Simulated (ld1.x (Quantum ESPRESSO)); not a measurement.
## Reading a pseudo-wave (Pu)

Columns: radius, all-electron u(r) and pseudo u(r) of the 5f shell (level -2.12 eV) of plutonium in the configuration [Xe] 4f14 5d10 6s2 5f6 6p6 6d0 7s2 7p0; LDA (PZ), scalar-relativistic, TM scheme, ld1.x (Quantum ESPRESSO) 7.5.

```json
{"r (bohr)": "0.185", "all-electron": "0.4145", "pseudo": "-0.0172"}
{"r (bohr)": "0.370", "all-electron": "0.1577", "pseudo": "-0.1903"}
{"r (bohr)": "0.555", "all-electron": "-0.4172", "pseudo": "-0.5279"}
{"r (bohr)": "0.740", "all-electron": "-0.7654", "pseudo": "-0.7895"}
{"r (bohr)": "0.925", "all-electron": "-0.8857", "pseudo": "-0.8873"}
{"r (bohr)": "1.110", "all-electron": "-0.8766", "pseudo": "-0.8766"}
{"r (bohr)": "1.295", "all-electron": "-0.8097", "pseudo": "-0.8097"}
{"r (bohr)": "1.480", "all-electron": "-0.7232", "pseudo": "-0.7232"}
{"r (bohr)": "1.665", "all-electron": "-0.6355", "pseudo": "-0.6355"}
{"r (bohr)": "1.850", "all-electron": "-0.5543", "pseudo": "-0.5543"}
{"r (bohr)": "2.035", "all-electron": "-0.4822", "pseudo": "-0.4822"}
{"r (bohr)": "2.220", "all-electron": "-0.4195", "pseudo": "-0.4195"}
{"r (bohr)": "2.405", "all-electron": "-0.3657", "pseudo": "-0.3657"}
{"r (bohr)": "2.590", "all-electron": "-0.3196", "pseudo": "-0.3196"}
{"r (bohr)": "2.775", "all-electron": "-0.2802", "pseudo": "-0.2802"}
{"r (bohr)": "2.960", "all-electron": "-0.2465", "pseudo": "-0.2465"}
{"r (bohr)": "3.145", "all-electron": "-0.2176", "pseudo": "-0.2176"}
{"r (bohr)": "3.330", "all-electron": "-0.1928", "pseudo": "-0.1928"}
{"r (bohr)": "3.515", "all-electron": "-0.1714", "pseudo": "-0.1714"}
{"r (bohr)": "3.700", "all-electron": "-0.1528", "pseudo": "-0.1528"}
{"r (bohr)": "3.885", "all-electron": "-0.1365", "pseudo": "-0.1365"}
{"r (bohr)": "4.070", "all-electron": "-0.1224", "pseudo": "-0.1224"}
{"r (bohr)": "4.255", "all-electron": "-0.1099", "pseudo": "-0.1099"}
{"r (bohr)": "4.440", "all-electron": "-0.0989", "pseudo": "-0.0989"}
{"r (bohr)": "4.625", "all-electron": "-0.0892", "pseudo": "-0.0892"}
{"r (bohr)": "4.810", "all-electron": "-0.0805", "pseudo": "-0.0805"}
```

Task: How many radial nodes do the two functions have?

Result: The all-electron 5f function has n − l − 1 = 1; the pseudo-wave has 0, since the states of the same l below it are removed with the core.

Task: At about which radius was the pseudo-wave matched?

Result: 1.10 bohr, where the columns begin to agree (steps of 0.18 bohr).

Task: Is the pseudo-wave norm-conserving?

Result: Yes: the TM scheme keeps the norm inside the radius equal to the all-electron one, which fixes the energy derivative of the logarithmic derivative at the level.

The calculation behind this took 3.6 s of wall time on one thread (processor not recorded).
